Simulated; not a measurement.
`[OH][Al]1[CH2][SiH]1O` at its PBE0-D4/def2-TZVP geometry, where that method's forces vanish. Total charge 0; spin multiplicity 1.

```xyz
10

O     1.9249   -1.6725    1.6680
Al    0.8858   -0.6536    0.8090
C     0.3301   -0.3955   -1.0426
Si   -0.6292    0.8899   -0.0319
O    -2.2711    1.0142   -0.1639
H     1.9353   -1.7527    2.6205
H    -0.2824   -1.3175   -1.0928
H     0.7489   -0.2038   -2.0304
H    -0.0261    2.2393   -0.2590
H    -2.6162    1.8521   -0.4770
```

Task: What forces (eV/Å) does B3LYP-D4/def2-TZVPP give on these atoms? (Estimate.)

Result: the program gave:
```
O1   0.042 -0.044  0.034
Al2 -0.012  0.041 -0.017
C3  -0.010 -0.127 -0.112
Si4  0.146  0.142  0.051
O5  -0.114  0.023 -0.024
H6   0.032 -0.034  0.051
H7   0.045  0.052 -0.039
H8  -0.022 -0.011  0.057
H9  -0.037 -0.063  0.005
H10 -0.070  0.020 -0.007
```

B3LYP here is the variant with VWN-RPA as its local correlation; programs differ in this.

Wall-clock times of runs on this molecule (10 atoms): PBE0-D4/def2-TZVPP single point, 1.5 s; PBE0-D4/def2-TZVP vibrational analysis, 73 s. They ran on 4 threads of Intel Xeon 6975P-C. The hosts were shared with other jobs. The program was a development build.
